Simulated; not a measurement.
Reactions of CH7FGeSi, SMILES `F[SiH2][CH2][GeH3]`.

Calculated with an electronic-structure code (gas phase, PBE0-D4/def2-TZVP geometries, no zero-point term in ΔE). CCSD(T)/CBS adds triple-zeta CCSD(T) − MP2 to the extrapolated MP2 energy (def2 sets, frozen cores). This one scheme is used for every species, atoms too. Functionals use def2-TZVPP. No spin–orbit coupling; open shells (•) take unrestricted orbitals. Spin–orbit coupling would lower the free atoms: a little for F. def2 core potentials past Kr. For Ge, Sn outer-core shells are correlated without core-valence functions, so the limit isn't a true one: a few kJ/mol of doubt a bond, and 10 to 20 or more in all where bonds break to atoms. Scalar relativity is left out up to krypton. One conformer a species, not always the lowest.

| reaction | CCSD(T)/CBS(def2) (kcal/mol) |
| --- | --- |
| `F[SiH2][CH2][GeH3]` + `BS[SiH2][SiH2]C` → `C[SiH2][SiH2][SiH2]F` + `BS[CH2][GeH3]` | 27.2 |
| `F[SiH2][CH2][GeH3]` → `C[SiH2][GeH2][F]` | ? |
| `F[SiH2][CH2][GeH3]` + NH₃ → `N[SiH2][CH2][GeH3]` + H–F | 21.4 |
| `F[SiH2][CH2][GeH3]` + `C=CB(S)Cl` → `C=CB(S)[SiH2]F` + `Cl[CH2][GeH3]` | 46.7 |
| `F[SiH2][CH2][GeH3]` + `CO[SiH](O)F` → `CO[SiH](F)[O][GeH3]` + `C[SiH2]F` | -11.0 |
| `F[SiH2][CH2][GeH3]` → F• + `[SiH2][CH2][GeH3]`• | ? |
| `F[SiH2][CH2][GeH3]` → `[CH3][GeH]([F])[SiH3]` | ? |
| `F[SiH2][CH2][GeH3]` + `F[CH2][SnH3]` → `F[SiH2][CH](F)[SnH3]` + `[CH3][GeH3]` | 4.5 |
| `F[SiH2][CH2][GeH3]` + `N[SiH2][SiH3]` → `F[SiH2]N[SiH2][SiH3]` + `[CH3][GeH3]` | -16.8 |
| `F[SiH2][CH2][GeH3]` + `OC(O)O` → `OC(O)[O][GeH3]` + `C[SiH2]F` | -7.9 |

Q: Fill in the missing values. (An estimate is asked.)

A: the program gave: `F[SiH2][CH2][GeH3]` → `C[SiH2][GeH2][F]`: +15.8 kcal/mol; `F[SiH2][CH2][GeH3]` → F• + `[SiH2][CH2][GeH3]`•: +157.5 kcal/mol; `F[SiH2][CH2][GeH3]` → `[CH3][GeH]([F])[SiH3]`: +15.9 kcal/mol.

Largest T1 diagnostic: 0.014, for `C=CB(S)[SiH2]F`.

Wall times of runs on species here (2 to 14 atoms): PBE0-D4/def2-TZVPP single point (23 runs), 0.15 to 7.5 s each on 2 to 4 threads, plus one NVIDIA H100 GPU for 2 of the runs; PBE0-D4/def2-TZVP vibrational analysis (13 runs), 1.2 s to 3 min each on 2 to 4 threads, plus one NVIDIA H100 GPU for one of the runs. They ran on various AMD EPYC, Arm Neoverse and Intel Xeon processors (where recorded). Some hosts and some GPUs were shared with other jobs. The program was a development build.
